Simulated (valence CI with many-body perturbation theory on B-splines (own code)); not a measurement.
## Fl⁸⁰⁺: electric-dipole lines

Method: valence CI with perturbative core correlation (CI+MBPT): six valence electrons over a frozen Dirac-Fock core [Ar] 3d10, radial functions for each j: 9 s, 9 p, 8 d, 6 f, 3 g, 1 h, with the one-electron correlation potential Σ1 (screened to all orders), the two-electron term Σ2, the three-electron term Σ3, Breit, model QED; selected single and double excitations, second order for the rest, scaled by the run's own slope (own B-spline code, finite nucleus).

No measured spectrum was set against this ion. As an estimate, large intervals hold to a few tenths of a per cent, small ones and those within an open d or f shell to about a per cent. Among the levels kept, up to 720 cm⁻¹ of a level comes from second order outside the variational space, and about a tenth of that is noise between levels of different J, which matters for small intervals. The start configuration was taken from a lighter ion of the sequence.

Lines 1 to 50 of 168 in falling wavelength, among levels below 93.260 Ry, chosen from the strongest by gf and those to the six lowest levels. Wavelengths and rates use the calculated energies. Electric multipoles are in the length gauge with retardation, E1 and E2 with the static RPA response of the core. Weak lines are less certain than strong ones. Lines between different terms over intervals too small for the method are left out, as are lines whose strength nearly cancels. The highest levels of a list are the least certain.

Levels are named by their leading jj configuration (3d3/2^4 stands for four electrons in 3d with j = 3/2), which in mixed levels can hold well under half, so a name can repeat and another be missing.

```
λ vac (nm)                           Upper                           Lower   A (s⁻¹)  S (a.u.)
     13.43      (4s^2 4p1/2^2 4d3/2^2) J=2  (4s^2 4p1/2^2 4p3/2 4d5/2) J=1  6.02e+06  3.60e-05
     12.42      (4s^2 4p1/2^2 4d3/2^2) J=2  (4s^2 4p1/2^2 4p3/2 4d5/2) J=3  6.62e+06  3.13e-05
     10.55      (4s^2 4p1/2^2 4d3/2^2) J=2  (4s^2 4p1/2^2 4p3/2 4d5/2) J=2  7.90e+05  2.29e-06
     10.36  (4s^2 4p1/2^2 4d3/2 4f5/2) J=4      (4s^2 4p1/2^2 4d5/2^2) J=4  2.02e+06  9.97e-06
     9.514  (4s^2 4p1/2^2 4d3/2 4f5/2) J=1      (4s^2 4p1/2^2 4d5/2^2) J=0  1.45e+06  1.84e-06
     9.171  (4s^2 4p1/2^2 4d3/2 4f5/2) J=3      (4s^2 4p1/2^2 4d5/2^2) J=2  5.26e+06  1.40e-05
     8.859  (4s^2 4p1/2^2 4d3/2 4f5/2) J=3      (4s^2 4p1/2^2 4d5/2^2) J=4  2.11e+07  5.08e-05
     8.481  (4s^2 4p1/2^2 4d3/2 4f5/2) J=1      (4s^2 4p1/2^2 4d5/2^2) J=2  1.07e+07  9.62e-06
     6.463  (4s^2 4p1/2^2 4d3/2 4f7/2) J=4      (4s^2 4p1/2^2 4d5/2^2) J=4  4.52e+07  5.42e-05
     6.429  (4s^2 4p1/2^2 4d3/2 4f7/2) J=3      (4s^2 4p1/2^2 4d5/2^2) J=2  2.27e+07  2.08e-05
     6.274  (4s^2 4p1/2^2 4d3/2 4f7/2) J=3      (4s^2 4p1/2^2 4d5/2^2) J=4  1.16e+08  9.89e-05
     6.201  (4s^2 4p1/2^2 4d3/2 4f7/2) J=2      (4s^2 4p1/2^2 4d5/2^2) J=2  3.83e+07  2.25e-05
     6.166  (4s^2 4p1/2^2 4d3/2 4f7/2) J=5      (4s^2 4p1/2^2 4d5/2^2) J=4  9.75e+06  1.24e-05
     5.445  (4s^2 4p1/2^2 4d3/2 4f5/2) J=2  (4s^2 4p1/2^2 4p3/2 4f7/2) J=2  5.14e+07  2.05e-05
     5.315  (4s^2 4p1/2^2 4d3/2 4f5/2) J=4  (4s^2 4p1/2^2 4p3/2 4f7/2) J=4  1.05e+08  7.02e-05
     5.270  (4s^2 4p1/2^2 4d3/2 4f5/2) J=4  (4s^2 4p1/2^2 4p3/2 4f7/2) J=3  2.53e+07  1.65e-05
     5.257  (4s^2 4p1/2^2 4d3/2 4f5/2) J=4  (4s^2 4p1/2^2 4p3/2 4f7/2) J=5  4.76e+06  3.07e-06
     5.143  (4s^2 4p1/2^2 4d3/2 4f5/2) J=3  (4s^2 4p1/2^2 4p3/2 4f7/2) J=2  5.02e+07  2.36e-05
     4.919  (4s^2 4p1/2^2 4d3/2 4f5/2) J=1  (4s^2 4p1/2^2 4p3/2 4f7/2) J=2  1.65e+07  2.90e-06
     4.890  (4s^2 4p1/2^2 4d3/2 4f5/2) J=3  (4s^2 4p1/2^2 4p3/2 4f7/2) J=4  1.08e+09  4.34e-04
     4.853  (4s^2 4p1/2^2 4d3/2 4f5/2) J=3  (4s^2 4p1/2^2 4p3/2 4f7/2) J=3  2.22e+08  8.76e-05
     4.396  (4s^2 4p1/2^2 4d3/2 4f5/2) J=4  (4s^2 4p1/2^2 4p3/2 4f5/2) J=4  1.48e+10  5.59e-03
     4.251  (4s^2 4p1/2^2 4d3/2 4d5/2) J=3  (4s^2 4p1/2^2 4p3/2 4d5/2) J=3  9.50e+09  2.52e-03
     4.245  (4s^2 4p1/2^2 4d3/2 4d5/2) J=2  (4s^2 4p1/2^2 4p3/2 4d5/2) J=1  1.69e+10  3.19e-03
     4.215  (4s^2 4p1/2^2 4d3/2 4d5/2) J=4  (4s^2 4p1/2^2 4p3/2 4d5/2) J=3  6.45e+09  2.15e-03
     4.162  (4s^2 4p1/2^2 4d3/2 4f5/2) J=2  (4s^2 4p1/2^2 4p3/2 4f5/2) J=1  3.45e+10  6.14e-03
     4.162  (4s^2 4p1/2^2 4d3/2 4d5/2) J=1  (4s^2 4p1/2^2 4p3/2 4d5/2) J=1  1.88e+10  2.01e-03
     4.157  (4s^2 4p1/2^2 4p3/2 4d3/2) J=1      (4s^2 4p1/2^2 4p3/2^2) J=0  4.03e+10  4.28e-03
     4.150  (4s^2 4p1/2^2 4d3/2 4f7/2) J=3  (4s^2 4p1/2^2 4p3/2 4f7/2) J=2  4.85e+10  1.20e-02
     4.142  (4s^2 4p1/2^2 4d3/2 4f5/2) J=4  (4s^2 4p1/2^2 4p3/2 4f5/2) J=3  1.38e+10  4.37e-03
     4.138  (4s^2 4p1/2^2 4d3/2 4d5/2) J=2  (4s^2 4p1/2^2 4p3/2 4d5/2) J=3  2.97e+10  5.19e-03
     4.120  (4s^2 4p1/2^2 4d3/2 4f5/2) J=2  (4s^2 4p1/2^2 4p3/2 4f5/2) J=2  7.50e+06  1.30e-06
     4.102  (4s^2 4p1/2^2 4d3/2 4f5/2) J=3  (4s^2 4p1/2^2 4p3/2 4f5/2) J=4  2.75e+10  6.56e-03
     4.060  (4s^2 4p1/2^2 4d3/2 4f7/2) J=4  (4s^2 4p1/2^2 4p3/2 4f7/2) J=4  2.22e+10  6.59e-03
     4.059      (4s^2 4p1/2^2 4d3/2^2) J=2  (4s^2 4p1/2^2 4p3/2 4d3/2) J=3  4.38e+10  7.23e-03
     4.056      (4s^2 4p1/2^2 4d3/2^2) J=2  (4s^2 4p1/2^2 4p3/2 4d3/2) J=1  5.22e+10  8.60e-03
     4.054  (4s^2 4p1/2^2 4d3/2 4f7/2) J=2  (4s^2 4p1/2^2 4p3/2 4f7/2) J=2  2.88e+10  4.74e-03
     4.049  (4s^2 4p1/2^2 4d3/2 4f5/2) J=2  (4s^2 4p1/2^2 4p3/2 4f5/2) J=3  2.95e+10  4.84e-03
     4.037  (4s^2 4p1/2^2 4p3/2 4d3/2) J=2      (4s^2 4p1/2^2 4p3/2^2) J=2  5.73e+10  9.30e-03
     4.034  (4s^2 4p1/2^2 4d3/2 4f7/2) J=4  (4s^2 4p1/2^2 4p3/2 4f7/2) J=3  4.60e+10  1.34e-02
     4.026  (4s^2 4p1/2^2 4d3/2 4f7/2) J=4  (4s^2 4p1/2^2 4p3/2 4f7/2) J=5  2.94e+10  8.51e-03
     4.008  (4s^2 4p1/2^2 4d3/2 4d5/2) J=3  (4s^2 4p1/2^2 4p3/2 4d5/2) J=2  3.58e+10  7.96e-03
     3.984  (4s^2 4p1/2^2 4d3/2 4f7/2) J=3  (4s^2 4p1/2^2 4p3/2 4f7/2) J=4  4.20e+10  9.18e-03
     3.959  (4s^2 4p1/2^2 4d3/2 4f7/2) J=3  (4s^2 4p1/2^2 4p3/2 4f7/2) J=3  2.49e+08  5.34e-05
     3.958      (4s^2 4p1/2^2 4d3/2^2) J=2  (4s^2 4p1/2^2 4p3/2 4d3/2) J=2  6.14e+10  9.40e-03
     3.945  (4s^2 4p1/2^2 4d3/2 4f5/2) J=3  (4s^2 4p1/2^2 4p3/2 4f5/2) J=2  4.66e+10  9.89e-03
     3.940  (4s^2 4p1/2^2 4d3/2 4f7/2) J=5  (4s^2 4p1/2^2 4p3/2 4f7/2) J=4  4.15e+10  1.38e-02
     3.940  (4s^2 4p1/2^2 4p3/2 4d3/2) J=1      (4s^2 4p1/2^2 4p3/2^2) J=2  9.31e+10  8.43e-03
     3.937  (4s^2 4p1/2^2 4p3/2 4d3/2) J=3      (4s^2 4p1/2^2 4p3/2^2) J=2  2.03e+10  4.29e-03
     3.916  (4s^2 4p1/2^2 4p3/2 4f5/2) J=2  (4s^2 4p1/2^2 4p3/2 4d5/2) J=1  1.01e+10  1.50e-03
```

The calculation behind this took 11 min of wall time on one thread of Intel Xeon at 2.3 GHz. The host was shared with other jobs, which can slow a run.
